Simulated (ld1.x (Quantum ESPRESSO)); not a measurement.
Am: PAW pseudisation with PBE, non-relativistic reference atom.

Am, PAW, made with ld1.x (Quantum ESPRESSO) 7.5 (PBE, non-relativistic). Core [Xe] 4f14 5d10 5f7, reference 6s2 6p6 6d0 7s1.5 7p0 (charge +0.5). Waves: 6s (bound): rcut 3.10, rcutus 3.30 bohr; 7s (bound): rcut 3.10, rcutus 3.30 bohr; 6p (bound): rcut 2.70, rcutus 3.50 bohr; 7p (bound, empty): rcut 2.70, rcutus 3.50 bohr; 6d (bound, empty): rcut 2.35, rcutus 3.15 bohr; 6d channel at 0.15 Ry: rcut 2.35, rcutus 3.15 bohr. Local part: all-electron potential smoothed inside 2.65 bohr (lloc = -1). Core correction: Bessel-smoothed model core inside 2.70 bohr. Augmentation charge: PSQ, inside the norm-conserving radii.

Results:

```json
{
  "Configuration tests": "test run stopped at test 4 of 7 (negative rho), 1 before it not solved; not counted: 6s2 6p6 6d0 7s0 7p0 (solver errors, printed error -385 eV)",
  "Lowest eigenvalue of the overlap operator": "-0.38 (p channel); it is negative, so in a basis up to 400 Ry S is not positive definite and the file is unfit for use",
  "Density cutoff estimated by the generator": "76 Ry"
}
```

The ghost test of this file was not conclusive. Its overlap operator is not positive definite in a basis up to 400 Ry (lowest eigenvalue p -0.38), so the file is unfit for use: the generalised eigenproblem breaks down once the basis is large enough, and its test numbers describe a broken file.

Generation and tests took about 2.7 s on one core of a shared server CPU.
